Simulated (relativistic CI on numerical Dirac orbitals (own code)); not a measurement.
A reference radial Dirac CI calculation of Cm II gave the lowest total energy -31249.43381 Ha in 13 SCF steps, from this input:

```
atom Cm  Z=96  charge=1  electrons=95
nucleus A=247  rms_radius_fm=5.8153
hamiltonian dirac-coulomb  breit=on  qed=on  c_scale=1
orbitals kli  potential=per-configuration
slater_scale 1
correlation none
mixing on
grid step=0.0125 r_max=161.8
scf mixing=0.4 start=green max_iterations=150 tolerance=2e-08 node_fill=0.05
configurations
  [Rn] 5f7 7s2
end
```

One setting was then changed (and the iteration limit cut to 66), and the output read:

```
SCF 1: [Rn] 5f7 7s2
 iter      energy (Ha)   residual   last orbital (Ha)
    1    -31292.857961   2.83e+00     -0.62167
    2    -31321.697893   1.11e+00     -0.42806
    3    -31323.005624   5.48e-01     -0.48055
    4    -31323.012242   4.01e-01     -0.50071
    5    -31322.617640   1.27e-02     -0.57138
    6    -31322.599057   7.82e-03     -0.58147
    7    -31322.611837   2.50e-03     -0.58616
    8    -31322.606927   7.68e-04     -0.58810
    9    -31322.606033   4.61e-04     -0.58819
   10    -31322.603988   4.16e-05     -0.58847
   11    -31322.604040   5.10e-06     -0.58848
   12    -31322.604040   4.19e-06     -0.58848
   13    -31322.604038   7.17e-08     -0.58848
   14    -31322.604038   4.12e-08     -0.58848
   15    -31322.604038   1.55e-08     -0.58848
orbital energies (Ha): 5d3/2 -4.7836  5d5/2 -4.4106  6s -2.3924  6p1/2 -1.6552  6p3/2 -1.2445  7s -0.5885  5f5/2 -0.5967  5f7/2 -0.5545
configuration averages (Ha): Dirac-Coulomb, Breit, QED
  5f7                         -31322.604038   43.559871   31.135941
levels: no., configuration, term, J, E (cm-1), weight
   1 5f7                    8S*  7/2              0.0  0.64
   2 5f7                    8S*  7/2          15749.3  0.14
   3 5f7                    6P*  5/2          21947.6  0.35
   4 5f7                    6I*  7/2          23221.4  0.31
   5 5f7                    6I*  9/2          24003.7  0.33
   6 5f7                    6P*  3/2          25447.3  0.51
   7 5f7                    6I*  17/2         26580.7  0.49
   8 5f7                    6I*  11/2         27560.5  0.54
   9 5f7                    6I*  13/2         28944.2  0.57
  10 5f7                    6D*  9/2          29715.8  0.31
  11 5f7                    6I*  15/2         29830.3  0.66
  12 5f7                    4D*  7/2          31782.4  0.24
  13 5f7                    4G*  5/2          33701.7  0.22
  14 5f7                    6I*  7/2          35070.1  0.26
lowest total energy -31248.260623 Ha
end: converged
```

Task: Which setting was changed?
A. speed of light
B. start potential
C. node fill of the KLI weights
D. QED terms

Result: C. The node fill of the KLI weights 5. This setting is bad on purpose; its numbers may not be properties of the ion.
